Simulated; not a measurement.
Computed with an electronic-structure code on PBE0-D4/def2-TZVP structures; ΔE is electronic, products minus reactants. CBS: MP2 limit from def2 TZ/QZ plus the TZ coupled-cluster correction, frozen cores. DFT in def2-TZVPP. For Br outer-core shells are correlated without core-valence functions, which leaves a few kJ/mol of doubt a bond. Scalar relativity is left out up to krypton. Each species was taken in one conformer, which may not be the lowest.

`C[Si](O)(F)Cl` + `[Cl][Zn][Br]` → `O[Si](F)(Cl)Cl` + `[CH3][Zn][Br]`  (redistribution)

Question: Is it downhill or uphill in electronic energy at CCSD(T)/CBS, and by how much? (Estimate.)

Answer: The calculation gave: Uphill: ΔE = +59.3 kJ/mol.

Question: What do these levels give: r2SCANh-D4, r2SCAN0-D4, MP2/def2-SVP, CCSD(T)/def2-TZVPP, SCS-MP2/def2-QZVPP, CCSD/CBS(def2)? (Best estimate.)

Answer: the program gave: r2SCANh-D4 53.8, r2SCAN0-D4 57.5, MP2/def2-SVP 54.3, CCSD(T)/def2-TZVPP 52.9, SCS-MP2/def2-QZVPP 55.7, CCSD/CBS(def2) 63.7 kJ/mol.

Largest T1 diagnostic among the species: 0.011.

From r2SCAN to r2SCAN0 (25 % exact exchange), in def2-TZVPP and without D4, ΔE moves by +6.3 kJ/mol. Leaving LDA and LC-ωPBE aside and taking each functional with its dispersion term where it has one, the values, not all of them listed here, spread over 18.4 kJ/mol, from PBE-D4 to BHLYP-D4. LDA lies −3.9 kJ/mol from PBE without D4. In def2-TZVPP, CCSD(T) changes the Hartree–Fock value by −30.3 kJ/mol (the triples alone add −4.4 kJ/mol) and MP2 by −37.3 kJ/mol.

Wall-clock times of runs on species here (3 to 9 atoms): LC-wPBE/def2-TZVPP single point (2 runs), 1.3 to 1.8 s each on 4 threads; BHLYP-D4/def2-TZVPP single point (4 runs), 1.8 to 4.3 s each on 2 to 4 threads; MP2/def2-QZVPP single point (2 runs), 16 to 18 s each on 2 to 4 threads; CCSD(T)/def2-TZVPP single point (2 runs), 1.7 to 1.9 min each on 2 to 4 threads. They ran on Arm Neoverse V1 or Arm Neoverse V2 (where recorded). Some hosts were shared, and the program was a development build.
